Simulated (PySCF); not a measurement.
Static polarisabilities and like-pair C6 coefficients by linear response at wB97X-D/def2-SVPD (PySCF, frozen core in the response, non-relativistic, gas phase), PBE0-D3(BJ)/def2-SVP geometries, one conformer each; atomic units unless stated.

```
label                   species      α    C6
    P  `CO/C=C\[C@@H]1C[SiH2]1`  100.0  3496
    Q  `C=C(OC)[C@@H]1C[SiH2]1`   94.9  3316
    R        `C=C/C=C/CO[SiH3]`  101.6  3549
    S           `BNC1=CC=CC=C1`   94.3  3165
    T        `C=C/C=C/O[SiH2]C`  103.1  3573
    U     `[SiH2]1CC=C[C@H]1OC`   89.1  3134
```

Estimate the unlike-pair coefficients by the rule C6(AB) = 2·C6(AA)·C6(BB) / [C6(AA)·αB/αA + C6(BB)·αA/αB], and compare with the geometric mean, for PT, PU, QR, QS, RT, ST, SU and TU.

```tsv
pair	combination rule	geometric mean	ratio
PT	3534	3534	1.000
PU	3304	3310	0.998
QR	3429	3431	0.999
QS	3239	3240	1.000
RT	3561	3561	1.000
ST	3362	3363	1.000
SU	3146	3150	0.999
TU	3336	3347	0.997
```

The rule is exact for one-pole polarisabilities and never exceeds the geometric mean; the two meet where both partners have the same effective excitation energy. These unlike-pair values are estimates, not computed integrals.

Run times: 6 timed runs behind this (TDDFT wB97X-D/def2-SVPD; inputs of 16 to 17 atoms) needed 74 s to 2.9 min of wall time each (median 1.8 min), on one thread of Arm Neoverse V1 or Arm Neoverse V2. The hosts were shared with other jobs.
